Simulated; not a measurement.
Series SnEt3X: PBE-D4/def2-TZVP single points on relaxed structures, gas phase. Core potentials for Sn, no spin–orbit coupling. Binding counts from free atoms in the multiplicity of their measured ground term, without zero-point energy. The structures are stationary points that may keep the symmetry of their start.

(1) Estimate the order by HOMO (eV), lowest first.
A. SnEt3(OSiMe3) (C9H24OSiSn) (singlet)
B. SnEt3F (C6H15FSn) (singlet)
C. SnEt3(NMe2) (C8H21NSn) (singlet)
D. SnEt3Br (C6H15BrSn) (singlet)
E. SnEt3(NHMe) (C7H19NSn) (singlet)
F. SnEt3(SiMe3) (C9H24SiSn) (singlet)

(1) B (-6.21), D (-6.13), A (-5.78), F (-5.50), E (-4.65), C (-4.29).

In full:

| species | atoms | state | geometry | HOMO (eV) | LUMO (eV) | gap (eV) | binding per atom (eV) | point group (within 0.1 Å) |
| --- | --- | --- | --- | --- | --- | --- | --- | --- |
| SnEt3F (C6H15FSn) | 23 | singlet | PBE0-D4/def2-SVP | -6.21 | -0.63 | 5.58 | 3.98 | – |
| SnEt3Br (C6H15BrSn) | 23 | singlet | PBE-D4/def2-SVP | -6.13 | -1.14 | 4.99 | 3.91 | – |
| SnEt3(NHMe) (C7H19NSn) | 28 | singlet | r2SCAN-D4/def2-SVP | -4.65 | -0.42 | 4.22 | 3.94 | – |
| SnEt3(NMe2) (C8H21NSn) | 31 | singlet | r2SCAN-D4/def2-SVP | -4.29 | -0.44 | 3.85 | 3.97 | – |
| SnEt3(SiMe3) (C9H24SiSn) | 35 | singlet | PBE-D4/def2-SVP | -5.50 | -0.33 | 5.17 | 3.97 | – |
| SnEt3(OSiMe3) (C9H24OSiSn) | 36 | singlet | PBE-D4/def2-SVP | -5.78 | -0.72 | 5.06 | 4.04 | – |

The gap (eV) runs from 3.85 (SnEt3(NMe2)) to 5.58 (SnEt3F).

Run times: 23 of the runs behind this (inputs of 23 to 36 atoms) took 2.3 to 99 s of wall time each (median 15 s), on 2 to 4 threads of various AMD EPYC, Arm Neoverse and Intel Xeon processors, plus one NVIDIA H100 GPU for 5 of the runs. The hosts and some GPUs were shared, and the program was a development build.
